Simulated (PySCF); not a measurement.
Someone meant to run PBE0/6-31G, IEF-PCM(water) in PySCF on H6GaNO (SMILES N.[OH][GaH2]), singlet, geometry from GFN2-xTB (such geometries of metal compounds can be far from the true shape).

PySCF was given this input:
```python
from pyscf import gto, scf, dft, solvent

mol = gto.M(
    atom='''
Ga   -0.345727   -0.137813    0.331759
H     0.133480   -1.078313    1.456274
H    -1.786997   -0.257487   -0.204090
O     0.388596    1.433018    0.258961
H     0.334730    2.257283    0.728752
N     0.825891   -0.798781   -1.350163
H     0.614019   -0.136893   -2.095703
H     0.737725   -1.743587   -1.715265
H     1.794587   -0.641477   -1.075033
''',
    basis='6-31g',
    charge=0,
    spin=0,
    verbose=4,
)

mf = dft.RKS(mol)
mf.xc = 'pbe0'
mf.PCM()
mf.kernel()
```

The log (banner, timings and long lists left out):

```
PySCF version 2.14.0

[INPUT] verbose = 4
[INPUT] num. atoms = 9
[INPUT] num. electrons = 52
[INPUT] charge = 0
[INPUT] spin (= nelec alpha-beta = 2S) = 0
[INPUT] symmetry False subgroup None
[INPUT] Mole.unit = angstrom
[INPUT] Symbol           X                Y                Z      unit          X                Y                Z       unit  Magmom
[INPUT]  1 Ga    -0.345727000000  -0.137813000000   0.331759000000 AA   -0.653329343868  -0.260428826405   0.626933649360 Bohr   0.0
[INPUT]  2 H      0.133480000000  -1.078313000000   1.456274000000 AA    0.252240643107  -2.037716246558   2.751959022325 Bohr   0.0
[INPUT]  3 H     -1.786997000000  -0.257487000000  -0.204090000000 AA   -3.376934915419  -0.486579910636  -0.385674204762 Bohr   0.0
[INPUT]  4 O      0.388596000000   1.433018000000   0.258961000000 AA    0.734340013101   2.708011551572   0.489365366943 Bohr   0.0
[INPUT]  5 H      0.334730000000   2.257283000000   0.728752000000 AA    0.632548025676   4.265646655637   1.377141692729 Bohr   0.0
[INPUT]  6 N      0.825891000000  -0.798781000000  -1.350163000000 AA    1.560707798743  -1.509477323506  -2.551438293521 Bohr   0.0
[INPUT]  7 H      0.614019000000  -0.136893000000  -2.095703000000 AA    1.160327745279  -0.258690278370  -3.960304708429 Bohr   0.0
[INPUT]  8 H      0.737725000000  -1.743587000000  -1.715265000000 AA    1.394098205245  -3.294901904352  -3.241381081052 Bohr   0.0
[INPUT]  9 H      1.794587000000  -0.641477000000  -1.075033000000 AA    3.391277936705  -1.212215845208  -2.031517944870 Bohr   0.0

nuclear repulsion = 214.612592254703
number of shells = 33
number of NR pGTOs = 158
number of NR cGTOs = 57
basis = 6-31g
ecp = {}

******** <class 'pyscf.dft.rks.RKS'> ********
method = RKS
initial guess = minao
damping factor = 0
level_shift factor = 0
DIIS = <class 'pyscf.scf.diis.CDIIS'>
diis_start_cycle = 1
diis_space = 8
diis_damp = 0
SCF conv_tol = 1e-09
SCF conv_tol_grad = None
SCF max_cycles = 50
direct_scf = True
direct_scf_tol = 1e-13
XC library pyscf.dft.libxc version 7.1.2
    S. Lehtola, C. Steigemann, M. J. T. Oliveira, and M. A. L. Marques,  SoftwareX 7, 1–5 (2018)
XC functionals = pbe0
    C. Adamo and V. Barone,  J. Chem. Phys. 110, 6158 (1999)
    M. Ernzerhof and G. E. Scuseria,  J. Chem. Phys. 110, 5029 (1999)
radial grids:
    Treutler-Ahlrichs [JCP 102, 346 (1995); DOI:10.1063/1.469408] (M4) radial grids

becke partition: Becke, JCP 88, 2547 (1988); DOI:10.1063/1.454033
pruning grids: <function nwchem_prune>
grids dens level: 3
symmetrized grids: False
atomic radii adjust function: <function treutler_atomic_radii_adjust>
small_rho_cutoff = 0
Set gradient conv threshold to 3.16228e-05
Initial guess from minao.
tot grids = 107736
init E= -2057.20517265435
  HOMO = -0.315802340000619  LUMO = -0.0293011950273727  gap/eV = 7.79609
cycle= 1 E= -2057.55661926515  delta_E= -0.351  |g|= 0.805  |ddm|= 2.52
  HOMO = -0.0559634992143865  LUMO = 0.0405533848650568  gap/eV = 2.62636
cycle= 2 E= -2057.25515514563  delta_E= 0.301  |g|= 1.43  |ddm|= 1.87
  HOMO = -0.234417784941233  LUMO = 0.0201567039483548  gap/eV = 6.92732
cycle= 3 E= -2057.68317146873  delta_E= -0.428  |g|= 0.0927  |ddm|= 1.42
  HOMO = -0.236000956301316  LUMO = 0.0177359965636317  gap/eV = 6.90453
cycle= 4 E= -2057.6847105763  delta_E= -0.00154  |g|= 0.0588  |ddm|= 0.139
  HOMO = -0.235952728095326  LUMO = 0.0207323749098158  gap/eV = 6.98476
cycle= 5 E= -2057.68543659649  delta_E= -0.000726  |g|= 0.00672  |ddm|= 0.0424
  HOMO = -0.235217572552359  LUMO = 0.0209624946453961  gap/eV = 6.97101
cycle= 6 E= -2057.68545009621  delta_E= -1.35e-05  |g|= 0.00044  |ddm|= 0.00875
  HOMO = -0.235348335956937  LUMO = 0.0209479475516345  gap/eV = 6.97418
cycle= 7 E= -2057.68545013613  delta_E= -3.99e-08  |g|= 0.000332  |ddm|= 0.000706
  HOMO = -0.235345170161209  LUMO = 0.020950374459257  gap/eV = 6.97416
cycle= 8 E= -2057.68545014562  delta_E= -9.49e-09  |g|= 2.64e-05  |ddm|= 0.00015
  HOMO = -0.235341325099543  LUMO = 0.0209510049199908  gap/eV = 6.97407
cycle= 9 E= -2057.68545014579  delta_E= -1.7e-10  |g|= 3.93e-06  |ddm|= 4.06e-05
  HOMO = -0.235340135633082  LUMO = 0.0209511890490277  gap/eV = 6.97404
Extra cycle  E= -2057.68545014579  delta_E= -5.46e-12  |g|= 5.21e-06  |ddm|= 9.48e-06
converged SCF energy = -2057.68545014579
```

Question: Why isn't this the intended calculation, and what should change?

Answer: mf.PCM() returns a new object, which wasn't kept. The run ends without an error, but with the wrong result: -2057.68545 Eh against -2057.70791 Eh for the correct input (14.10 kcal/mol). Mend: mf = mf.PCM(), then set the method to IEF-PCM, since PySCF's default is C-PCM.
```diff
 mf.xc = 'pbe0'
-mf.PCM()
+mf = mf.PCM()
+mf.with_solvent.method = 'IEF-PCM'
+mf.with_solvent.eps = 78.3553
 mf.kernel()
```
